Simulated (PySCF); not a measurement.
## Finite-field polarisability of Pb⁺ (lead, charge +1)

[Xe] 4f14 5d10 6s2 6p1, 2P determinant. All numbers are calculated (PySCF 2.14, a scalar-relativistic core potential, in aug-cc-pVDZ-PP with ECP60MDF (5s4p3d, 32 functions)). Frozen: 5s2 5p6 5d10. Energy changes in a uniform field (μhartree):

| axis | F (au) | HF | MP2 | CCSD | CCSD(T) |
| --- | --- | --- | --- | --- | --- |
| x | 0.0028 | -101.368 | -100.090 | -98.988 | -99.001 |
| x | 0.0056 | -405.523 | -400.414 | -396.005 | -396.060 |
| y | 0.0024 | -100.146 | -100.200 | -99.361 | -99.374 |
| y | 0.0048 | -401.024 | -401.244 | -397.883 | -397.935 |

By symmetry the remaining axis equals x.

(1) Derive α along x at CCSD(T) from the two fields.

(2) And the mean polarisability at each level?

Spin-orbit coupling, absent here, splits the open shell strongly.

A double-zeta set is small for polarisabilities.

## Answers

(1) With ΔE = −αF²/2 − γF⁴/24, α = −(16 ΔE(F) − ΔE(2F))/(6F²) = 25.25 bohr³.

(2) The components xx, yy, zz at CCSD(T) are 25.25, 34.49, 25.25, the third axis being equal by symmetry to one of the two computed. Means: HF 28.83, MP2 28.61, CCSD 28.33, CCSD(T) 28.33 bohr³.
